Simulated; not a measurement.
Results of a calculation; reference values are marked as such.
All-electron atom: neutral carbon in [He] 2s2 2p1 3d1 (not the ground configuration). Code: a radial shooting solver on a logarithmic mesh with Libxc functionals. Model: Dirac Kohn-Sham, LDA (Slater exchange, Perdew-Wang correlation), spin-unpolarised, spherical densities, point nucleus; open shells are shared between the two j in proportion to 2j + 1.

Unscreened Slater integrals over Kohn-Sham orbitals (hartree). Large and small components are both included.

\begin{tabular}{lr}
integral & value \\ \hline
F0(3d5/2,3d5/2) & 0.090652 \\
F2(3d5/2,3d5/2) & 0.046442 \\
F4(3d5/2,3d5/2) & 0.030031 \\
F0(3d5/2,3d3/2) & 0.090653 \\
F2(3d5/2,3d3/2) & 0.046442 \\
G2(3d5/2,3d3/2) & 0.046442 \\
G4(3d5/2,3d3/2) & 0.030031 \\
F0(3d5/2,2p3/2) & 0.11988 \\
F2(3d5/2,2p3/2) & 0.0092481 \\
G1(3d5/2,2p3/2) & 0.0035920 \\
G3(3d5/2,2p3/2) & 0.0019947 \\
F0(3d5/2,2p1/2) & 0.11988 \\
G3(3d5/2,2p1/2) & 0.0019916 \\
F0(3d3/2,3d3/2) & 0.090654 \\
F2(3d3/2,3d3/2) & 0.046442 \\
F0(3d3/2,2p3/2) & 0.11988 \\
F2(3d3/2,2p3/2) & 0.0092490 \\
G1(3d3/2,2p3/2) & 0.0035923 \\
G3(3d3/2,2p3/2) & 0.0019949 \\
F0(3d3/2,2p1/2) & 0.11988 \\
G1(3d3/2,2p1/2) & 0.0035872 \\
F0(2p3/2,2p3/2) & 0.61007 \\
F2(2p3/2,2p3/2) & 0.27906 \\
F0(2p3/2,2p1/2) & 0.61026 \\
G2(2p3/2,2p1/2) & 0.27909 \\
F0(2p1/2,2p1/2) & 0.61044 \\
\end{tabular}

Run time: the run behind this needed 0.09 s (wall time) on one thread (processor not recorded).
